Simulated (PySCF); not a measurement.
CH₄ClGaO, SMILES [Cl][Ga]([CH3])[OH]. Atoms are numbered in the order given.

```xyz
8

Ga    -0.2724     0.0103     0.1585
Cl     1.5973    -0.0409    -0.9466
C     -0.6585    -1.1697     1.6609
H     -0.6637    -2.2153     1.3175
H     -1.6386    -0.9209     2.0919
H      0.1214    -1.0623     2.4296
O     -1.4343     1.2311    -0.4298
H     -1.1049     1.7428    -1.1847
```

Geometry optimised at TPSSh-D3(BJ)/def2-SVP. The structure was generated by enumeration; whether it is a known compound was not checked. One conformer was computed; it need not be the lowest.

Two levels are set side by side: PBE/pcSseg-1 (PySCF) and HF/pcSseg-1 (PySCF). GIAO shifts against H2O (¹⁷O), HCl (³⁵Cl), TMS (¹H), TMS (¹³C) at the same level; non-relativistic, no solvent, atoms listed together averaged. Without spin–orbit terms, shifts of atoms bonded to Cl or Br come out too high at both levels. Differences are taken from unrounded values.

```tsv
quantity	HF
δ(³⁵Cl) of Cl2 (ppm)	-32.0
δ(¹³C) of C3 (ppm)	-8.7
δ(¹H) of H4, H5, H6 (ppm)	0.63
δ(¹⁷O) of O7 (ppm)	50.3
δ(¹H) of H8 (ppm)	2.49
```

### Question
What does PBE give, and how far is it from HF? (An estimate is asked for; the answer gives what the named calculation found.)

### Answer

```
quantity                     PBE  PBE minus HF
-------------------------  -----  ------------
δ(³⁵Cl) of Cl2 (ppm)        98.9         130.9
δ(¹³C) of C3 (ppm)          -1.9           6.8
δ(¹H) of H4, H5, H6 (ppm)   0.84          0.21
δ(¹⁷O) of O7 (ppm)         130.4          80.1
δ(¹H) of H8 (ppm)           3.53          1.05
```

Rough cost on one machine, each run with all the roots and properties that it gave: HF against PBE within a factor of 2.
